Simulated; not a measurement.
Program: an electronic-structure code.

input.yaml

```yaml
crystal:
  periodic: [false, false, false]
  atoms:
    - { symbol: Si, position_ang: [-0.109437, -0.117778, 0.038899] }
    - { symbol: Si, position_ang: [-0.119816, 0.173416, 2.317495] }
    - { symbol: H, position_ang: [-1.438135, 0.516407, 2.645088] }
    - { symbol: H, position_ang: [0.455732, -1.04407, 2.955299] }
    - { symbol: H, position_ang: [0.774684, 1.231316, 2.51125] }
    - { symbol: Cl, position_ang: [1.934951, -0.050195, -0.592642] }
    - { symbol: Cl, position_ang: [-1.044437, 1.611272, -0.752567] }
    - { symbol: Cl, position_ang: [-0.786338, -1.904307, -0.785763] }
magnetization:
  spin_polarized: true
  initial_magnetization: 1
basis:
  gaussian: { orbitals: STO-3G }
hamiltonian:
  xc: lda
md:
  timestep: 0.5
  n_steps: 25
  ensemble: nve
  temperature: 400.0
  initial_velocities: maxwell_boltzmann
  seed: 909417
```

Command:

```bash
$ dft run input.yaml --threads 1 --pin off --max-ram 2048MiB --backend cpu --events-out ev --progress --plain --runs-dir out
```

Question: What happens when this is run?

Answer: The program refused the input.

```
Error: a molecule whose nuclei and cores have a total charge of 82 cannot have a net charge of 0 together with 1 unpaired electrons
```

Run time: the LDA/STO-3G dynamics run behind this (8 atoms in its input) lasted 0.02 s of wall time on one thread of Arm Neoverse V2. The host was shared, and the program was a development build.
